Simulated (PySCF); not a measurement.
# ²⁹Si chemical shifts

[PySCF: structure optimised with GFN2-xTB; shielding tensors at PBE0/pcSseg-1 (GIAO); equivalent nuclei averaged; non-relativistic Hamiltonian; one conformer; no solvent model]

Shieldings were converted by a linear fit to measured shifts: ²⁹Si: δ = 279.94 − 0.822σ (rms 8.9 ppm, 72 shifts, 25.8 ppm with the 6 outliers that the fit left out vs TMS, solution or neat liquid). Occasional misses reach two or three times the rms, and more in compound classes unlike the fitted ones.

Problem. Give the ²⁹Si shifts of `C=C(F)[SiH2]O[SiH2][SiH](C)C`, `CO[Si@@H]([SiH3])O[SiH2]Cl`, `O=C([SiH3])O[Si@H]([SiH3])C(F)F`, `CCO/C(=C\[SiH2]F)[SiH2][SiH3]`, `C[Si@@H](O[SiH3])O[SiH2]Cl`, `C[Si](C)(C)C#P`, `[SiH3]OC[SiH2]O[SiH2]Cl`, `CS(=O)(=O)C[SiH2]O`.

Solution. 
```csv
compound,environment,δ (ppm)
[CH2:1]=[C:2]([F:3])[SiH2:4][O:5][SiH2:6][SiH:7]([CH3:8])[CH3:9],"Si6: silicon bonded to O, Si, 2 H",-26.4
[CH2:1]=[C:2]([F:3])[SiH2:4][O:5][SiH2:6][SiH:7]([CH3:8])[CH3:9],"Si4: silicon bonded to C, O, 2 H",-46.1
[CH2:1]=[C:2]([F:3])[SiH2:4][O:5][SiH2:6][SiH:7]([CH3:8])[CH3:9],"Si7: silicon bonded to 2 C, Si, H",-49.2
[CH3:1][O:2][Si@@H:3]([SiH3:4])[O:5][SiH2:6][Cl:7],"Si3: silicon bonded to 2 O, Si, H",-20.5
[CH3:1][O:2][Si@@H:3]([SiH3:4])[O:5][SiH2:6][Cl:7],"Si6: silicon bonded to Cl, O, 2 H",-29.0
[CH3:1][O:2][Si@@H:3]([SiH3:4])[O:5][SiH2:6][Cl:7],"Si4: silicon bonded to Si, 3 H",-106.2
[O:1]=[C:2]([SiH3:3])[O:4][Si@H:5]([SiH3:6])[CH:7]([F:8])[F:9],"Si5: silicon bonded to C, O, Si, H",-20.5
[O:1]=[C:2]([SiH3:3])[O:4][Si@H:5]([SiH3:6])[CH:7]([F:8])[F:9],"Si3: silicon bonded to C, 3 H",-74.9
[O:1]=[C:2]([SiH3:3])[O:4][Si@H:5]([SiH3:6])[CH:7]([F:8])[F:9],"Si6: silicon bonded to Si, 3 H",-103.8
[CH3:1][CH2:2][O:3]/[C:4](=[CH:5]\[SiH2:6][F:7])[SiH2:8][SiH3:9],"Si6: silicon bonded to C, F, 2 H",-13.2
[CH3:1][CH2:2][O:3]/[C:4](=[CH:5]\[SiH2:6][F:7])[SiH2:8][SiH3:9],"Si8: silicon bonded to C, Si, 2 H",-75.6
[CH3:1][CH2:2][O:3]/[C:4](=[CH:5]\[SiH2:6][F:7])[SiH2:8][SiH3:9],"Si9: silicon bonded to Si, 3 H",-100.3
[CH3:1][Si@@H:2]([O:3][SiH3:4])[O:5][SiH2:6][Cl:7],"Si2: silicon bonded to C, 2 O, H",-30.1
[CH3:1][Si@@H:2]([O:3][SiH3:4])[O:5][SiH2:6][Cl:7],"Si6: silicon bonded to Cl, O, 2 H",-30.5
[CH3:1][Si@@H:2]([O:3][SiH3:4])[O:5][SiH2:6][Cl:7],"Si4: silicon bonded to O, 3 H",-42.6
C[Si](C)(C)C#P,silicon bonded to 4 C,-24.5
[SiH3:1][O:2][CH2:3][SiH2:4][O:5][SiH2:6][Cl:7],"Si6: silicon bonded to Cl, O, 2 H",-27.6
[SiH3:1][O:2][CH2:3][SiH2:4][O:5][SiH2:6][Cl:7],"Si4: silicon bonded to C, O, 2 H",-28.0
[SiH3:1][O:2][CH2:3][SiH2:4][O:5][SiH2:6][Cl:7],"Si1: silicon bonded to O, 3 H",-33.0
CS(=O)(=O)C[SiH2]O,"silicon bonded to C, O, 2 H",-20.3
```

Timing: 8 timed runs behind this (PBE0/pcSseg-1 NMR shielding; inputs of 15 to 22 atoms) took 19 s to 1.7 min of wall time each (median 47 s), on one thread of various Arm Neoverse and Intel Xeon processors. The hosts were shared, so the times are rough.
